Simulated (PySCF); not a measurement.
Cl2FH2InS, neutral, multiplicity 1. Atoms are numbered in the order given.

```xyz
7

In     0.2643     0.1509    -0.1162
F      0.6568     1.5509     1.2306
Cl     1.8105    -1.5941    -0.3488
Cl    -1.1800     0.8284    -1.8472
S     -1.6223    -0.5644     1.7809
H     -1.0650     0.5423     2.3436
H     -2.5591     0.1539     1.1144
```

Coordinates come from a B3LYP-D3(BJ)/def2-SVP optimisation. The structure was generated by enumeration; whether it is a known compound was not checked. The def2 effective core potentials stand for the cores of In; spin–orbit coupling is left out.

All values below come from ωB97X/def2-TZVP (PySCF).

ESP charges are fitted to the potential on shells at 1.4 to 2.0 van der Waals radii. Atomic charges (e):

```
atom  Mulliken  Löwdin  ESP fit
----  --------  ------  -------
In1       0.96   -0.31     0.76
F2       -0.50   -0.29    -0.42
Cl3      -0.34    0.08    -0.28
Cl4      -0.36    0.06    -0.31
S5       -0.22    0.28    -0.11
H6        0.25    0.10     0.19
H7        0.22    0.08     0.17
```
